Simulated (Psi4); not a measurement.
**Nuclear repulsion and electron count by hand**

System: NO2, charge -1, singlet, at a GFN2-xTB geometry (a state made from the parent by changing its charge) (a gas-phase anion, which may not be bound at this level). Level: BLYP/6-31G** (Psi4). Sums are taken with unrounded values, so a last digit can differ.

Coordinates (Å):

```
atom         x         y         z
----  --------  --------  --------
O1     1.08427  -0.21141  -0.00016
N2     0.00421   0.46025   0.01152
O3    -1.08795  -0.19131  -0.00992
```

Q: Work out the nuclear repulsion energy and the numbers of alpha and beta electrons.

A: In atomic units each pair adds Z_i Z_j / r_ij, with r in bohr (1 bohr = 0.529177 Å).
| pair | r (Å) | r (bohr) | Z_i Z_j | term (Eh) |
|---|---|---|---|---|
| O1-N2 | 1.2719 | 2.4036 | 56 | 23.2985 |
| O1-O3 | 2.1723 | 4.1051 | 64 | 15.5903 |
| N2-O3 | 1.2719 | 2.4036 | 56 | 23.2985 |
The sum is 62.1873 Eh; Psi4 gives 62.1874 Eh. The atomic numbers add up to 23, so at charge -1 there are 24 electrons; multiplicity 1 means 0 unpaired, so 12 alpha and 12 beta.
